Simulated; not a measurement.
Question: Mt, configuration [Rn] 5f14 6d7 7s2 (a chosen configuration; the ground configuration is not known). Method: scalar-relativistic Kohn-Sham, BLYP, spin-polarised, spherical densities, point nucleus; open shells are filled with parallel spins first (spin-orbit coupling, left out, can overturn this in heavy ions); computed with a radial shooting solver on a logarithmic mesh with Libxc functionals. Some entries of the table are withheld. Estimate them.

orbital  occ.  eigenvalue (eV)  <1/r> (bohr^-1)
1s down     1        -179653.1            178.3
1s up       1        -179653.1            178.3
2s up       1        -36089.39            41.93
2s down     1        -36089.31            41.93
2p up       3        -27450.73            30.22
2p down     3        -27450.65            30.22
3s up       1        -9587.293            14.97
3s down     1        -9587.262            14.97
3p up       3        -7277.828            11.81
3p down     3        -7277.796            11.81
3d up       5        -5830.811            10.68
3d down     5        -5830.752            10.68
4s up       1        -2689.861            6.536
4s down     1        -2689.791            6.536
4p up       3        -1943.757            5.345
4p down     3        -1943.696            5.345
4d up       5        -1392.766            4.792
4d down     5        -1392.692            4.792
4f up       7        -869.3161            4.439
4f down     7        -869.2451            4.439
5s up       1        -673.8686            3.076
5s down     1        -673.6994            3.076
5p up       3        -428.3480            2.522
5p down     3        -428.1989            2.522
5d up       5        -230.7207            2.145
5d down     5        -230.5744            2.145
6s up       1        -113.1924            1.364
6s down     1        -112.5485            1.369
6p up       3         -50.8682            1.036
5f up       7         -49.6672            1.677
6p down     3         -49.6583            1.042
5f down     7         -49.3565            1.681
7s up       1          -8.5155           0.4783
7s down     1          -7.4963           0.4632
6d up       5              (1)           0.6584
6d down     2              (2)           0.6468

Answer: 
(1) 6d up eigenvalue (eV): -6.3071
(2) 6d down eigenvalue (eV): -4.8953

Timing: the calculation behind this took 0.55 s on one thread (processor not recorded).
